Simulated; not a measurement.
All-electron atom: La2+ in [Xe] 5d1. Calculated with a radial shooting solver on a logarithmic mesh with Libxc functionals: scalar-relativistic Kohn-Sham, revPBE, spin-polarised, spherical densities, finite nucleus; open shells are filled with parallel spins first (spin-orbit coupling, left out, can overturn this in heavy ions); Fermi nuclear charge, rms radius 4.855 fm.

Radial electron density D(r) = 4 pi r^2 rho(r):

r (bohr),D(r) (e/bohr),spin D(r)
0.002115,8.899,-0.0000486
0.002443,11.14,-0.0000607
0.002821,13.86,-0.0000753
0.003258,17.13,-0.0000929
0.003793,21.24,-0.000115
0.00438,25.81,-0.000139
0.005058,31.03,-0.000167
0.005842,36.87,-0.000198
0.006801,43.58,-0.000234
0.007854,50.24,-0.000270
0.009071,56.89,-0.000307
0.01048,63.13,-0.000346
0.01219,68.72,-0.000388
0.01408,72.57,-0.000431
0.01627,74.60,-0.000483
0.01878,74.62,-0.000551
0.02187,72.68,-0.000653
0.02526,69.72,-0.000789
0.02917,66.86,-0.000963
0.03368,65.57,-0.00115
0.03921,67.37,-0.00126
0.04529,72.72,-0.00109
0.0523,80.93,-0.000339
0.0604,89.87,0.00142
0.07032,96.69,0.00493
0.08121,97.73,0.0102
0.09379,92.60,0.0173
0.1083,83.43,0.0255
0.1261,74.43,0.0335
0.1456,71.37,0.0379
0.1682,75.00,0.0369
0.1942,81.58,0.0296
0.2261,84.03,0.0167
0.2611,76.58,0.00445
0.3016,60.54,-0.000901
0.3483,42.93,0.00656
0.4055,31.34,0.0299
0.4683,29.77,0.0603
0.5408,33.12,0.0842
0.6245,34.64,0.0857
0.7271,30.45,0.0561
0.8397,22.72,0.0125
0.9697,15.29,-0.0147
1.12,10.65,0.00846
1.304,8.602,0.106
1.506,7.699,0.251
1.739,6.518,0.398
2.008,4.826,0.489
2.338,2.962,0.488
2.7,1.595,0.405
3.118,0.7551,0.286
3.601,0.3246,0.175
4.192,0.1235,0.0894
4.842,0.04597,0.0398
5.592,0.01517,0.0144
6.458,0.004096,0.00402
7.518,0.0007624,0.000759
8.682,0.0001101,0.000110

D(r) has 4 maxima, at r = 0.0175, 0.0774, 0.219, 0.610 bohr, and minima at 0.0337, 0.144, 0.446 bohr, inside which lie 1.96, 11.18, 28.93 electrons.

Cost: the calculation behind this needed 0.35 s of wall time on one thread (processor not recorded).
